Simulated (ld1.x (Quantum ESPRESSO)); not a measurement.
# Pseudopotential generation for Ru (Z = 44): PAW, PBE, fully relativistic.

```
Element                 : ruthenium (Ru)
Generator               : ld1.x (Quantum ESPRESSO) 7.5
Type                    : PAW
Functional              : PBE
Relativity              : fully relativistic
Frozen core             : [Ar] 3d10 4s2
Valence charge          : 14
Reference configuration : 4p6 4d7 5s1 5p0
Partial waves           : 5s (bound): rcut 2.75, rcutus 3.30 bohr; 5s channel at 0.65 Ry: rcut 2.75, rcutus 3.30 bohr; 4p (bound): rcut 1.50, rcutus 1.95 bohr; 5p (bound, empty): rcut 1.50, rcutus 1.95 bohr; 4d (bound): rcut 2.00, rcutus 2.15 bohr; 4d channel at 1.1 Ry: rcut 2.00, rcutus 2.15 bohr
Local potential         : all-electron potential smoothed inside 2.50 bohr (lloc = -1)
Core correction         : Bessel-smoothed model core inside 1.90 bohr
Augmentation charge     : BESSEL, radius 1.40 bohr
```

Open shells are filled in proportion to 2j + 1 (rel_dist='average').

All-electron outer shells of the reference configuration (PBE, scalar-relativistic, ld1.x):

```tsv
shell	level (eV)	outermost node (bohr)	outermost maximum (bohr)
3d	-273.12	–	0.30
4s	-76.37	0.48	0.92
4p	-46.42	0.49	0.98
4d	-5.20	0.48	1.21
5s	-4.24	1.24	2.73
5p	-0.91	1.41	3.97
```

What the tests gave:

```json
{
  "Configuration tests": "test run stopped at test 6 of 7 (negative rho), 3 before it not solved; not counted: 4p6 4d6 5s0 5p0 (solver errors, printed error -1302 eV); 4p6 4d5 5s0 5p0 (solver errors, printed error -1141 eV); 4p6 4d4 5s0 5p0 (solver errors, printed error -812 eV)"
}
```

The ghost test of this file was not conclusive.

Generation and tests took about 2.8 s on one core of a shared server CPU.
